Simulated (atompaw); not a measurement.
**Building the PAW (atompaw) potential for Cl (Z = 17) (LDA (PW92), scalar-relativistic).**

The input file (atompaw 4.2.0.5):

```
Cl 17
LDA-PW scalarrelativistic loggrid 1500 logderivrange -4 5 226
3 3 0 0 0 0
3 1 5
0 0 0
c
c
v
c
v
1
1.55 1.50 1.15 1.45
y
-0.8
n
y
0.95
n
custom rrkj gramschmidtortho sinc
bessel
1.55
1.55
1.55
1.05
PWSCFOUT
UPFDX 0.0125d0 UPFXMIN -7.d0 UPFZMESH 17.d0
END
```

Command:

```bash
atompaw < Cl.input > Cl.log
```

Output (summary file):

```
Completed calculations for Cl (AE)

 Exchange-correlation type: LDA, Perdew-Wang correlation

 Radial integration grid is logarithmic
 r0 =   4.7245608E-04 h =   8.0317534E-03   n =      1500 rmax =   8.0000000E+01

 Scalar relativistic calculation

 AEatom converged in  29 iterations
   nz     =  17.00
   delta  =       9.767435491620E-17

 All Electron Orbital energies:
  n  l      occupancy      energy
  1  0      2.0000000E+00 -2.0152806E+02
  2  0      2.0000000E+00 -1.8501110E+01
  3  0      2.0000000E+00 -1.5208652E+00
  2  1      6.0000000E+00 -1.4084105E+01
  3  1      5.0000000E+00 -6.3955447E-01

 Total energy
   Total                    :     -920.23429165795324

 ---
 Completed calculations for Cl (SC)

 Exchange-correlation type: LDA, Perdew-Wang correlation

 Radial integration grid is logarithmic
 r0 =   4.7245608E-04 h =   8.0317534E-03   n =      1500 rmax =   8.0000000E+01

 Scalar relativistic calculation

 SCatom converged in   1 iterations
   nz     =  17.00
   delta  =       9.045589091140E-17

 Valence Electron Orbital energies:
  n  l      occupancy      energy
   3  0      2.0000000E+00 -1.5208652E+00
   3  1      5.0000000E+00 -6.3955447E-01

 Total energy
   Total                    :     -920.23429166142716
   Valence                  :      -76.47538154809965

 PAW parameters:
       lmax =            1
         rc =    1.5498169608639323
        irc =         1009
   rc_shape =    1.5008023540904192
    rc_vloc =    1.1512593861106477
    rc_core =    1.4533374138829673
   Vloc: truncated form - Vps(r)=A.sin(qr)/r for r<rc
   Projector type: RRKJ pseudization + Gram-Schmidt ortho.
   Sinc^2 compensation charge shape zeroed at   1.5008E+00

 Number of basis functions     4
 No.   n  nodes  l      Energy         Cp coeff         Occ
  1    3    2    0   -0.1520865E+01  0.1000000E+01  0.2000000E+01
  2  999    3    0   -0.8000000E+00  0.1776003E-02  0.0000000E+00
  3    3    1    1   -0.6395545E+00  0.1000000E+01  0.5000000E+01
  4  999    2    1    0.9500000E+00 -0.4838203E-01  0.0000000E+00

 Eigenvalues of overlap operator (in the basis of projectors):
    1        3.65751089E-01
    2        8.48888257E-01
    3        1.23666996E+00
    4        3.61166797E+02

 Orbital leakage outside PAW augmentation regions
   orb  is_core?  %out_of_sphere
   1 0    T           0.00
   2 0    T           0.01
   3 0    F          43.35
   2 1    T           0.03
   3 1    F          58.81

 Summary of PAW energies
   Total valence energy     :    -76.47211213086770
   Smooth energy            :     25.90462344742890
   One center               :   -102.37673557829660
   Smooth kinetic           :     12.33249548102963
   Vloc energy              :      1.10448585513958
   Smooth exch-corr         :     -6.64095122934563
   One-center xc            :    -46.78609945891313

  Detected negative values for pseudo core + nhat
    which may cause trouble
  Please try reducing rc_core and or adjusting compensation charge shape
```

The run took about 1.8 s on one core of a shared server CPU.
